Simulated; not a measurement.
One change: `C[CH](C)[InH2]` becomes `C[CH](C)[Mg][F]`.

PBE0-D4/def2-TZVP geometries, multiplicity 1. Each molecule was computed in one conformer, which needn't be the lowest.

Elements past krypton have def2 core potentials.

| property | `C[CH](C)[InH2]` |
| --- | --- |
| size of the dipole moment (PBE/def2-TZVPP) / D | 0.99 |
| HOMO–LUMO gap (B3LYP/def2-TZVPP) / eV | 4.74 |
| LUMO energy (ωB97M-V/def2-TZVPP) / eV | -0.14 |
| LUMO energy (B3LYP/def2-TZVPP) / eV | -1.86 |
| size of the dipole moment (ωB97M-V/def2-TZVPP) / D | 0.84 |
| LUMO energy (PBE/def2-TZVPP) / eV | -2.31 |

(1) What does the change do to each property? (An estimate is asked.)

Results:

(1) The program gave:
```csv
property,`C[CH](C)[Mg][F]`,shift
size of the dipole moment (PBE/def2-TZVPP) / D,2.22,1.23
HOMO–LUMO gap (B3LYP/def2-TZVPP) / eV,5.09,0.35
LUMO energy (ωB97M-V/def2-TZVPP) / eV,0.16,0.30
LUMO energy (B3LYP/def2-TZVPP) / eV,-1.36,0.50
size of the dipole moment (ωB97M-V/def2-TZVPP) / D,2.08,1.24
LUMO energy (PBE/def2-TZVPP) / eV,-1.78,0.53
```

With PBE0 the HOMO rises by 0.17 eV and the LUMO rises by 0.51 eV, so the gap widens by about 0.34 eV. PBE moves the HOMO by 0.19 eV and ωB97M-V by 0.10 eV. Dipoles are sizes alone; their direction can turn.

B3LYP here is the variant with VWN-RPA as its local correlation; programs differ in this.

Positive LUMOs are unbound, so they and the gaps depend on the basis.

Wall-clock times of runs on species here (12 to 13 atoms): PBE0-D4/def2-TZVPP single point (2 runs), 3 to 7 s each; B97M-V/def2-TZVPP single point (2 runs), 10 to 18 s each; PBE0-D4/def2-TZVP relaxation (2 runs), 18 to 79 s each; PBE0-D4/def2-TZVP vibrational analysis (2 runs), 2.8 to 10 min each. They ran on 2 to 4 threads of Arm Neoverse V1 (where recorded). Some hosts were shared, and the program was a development build.
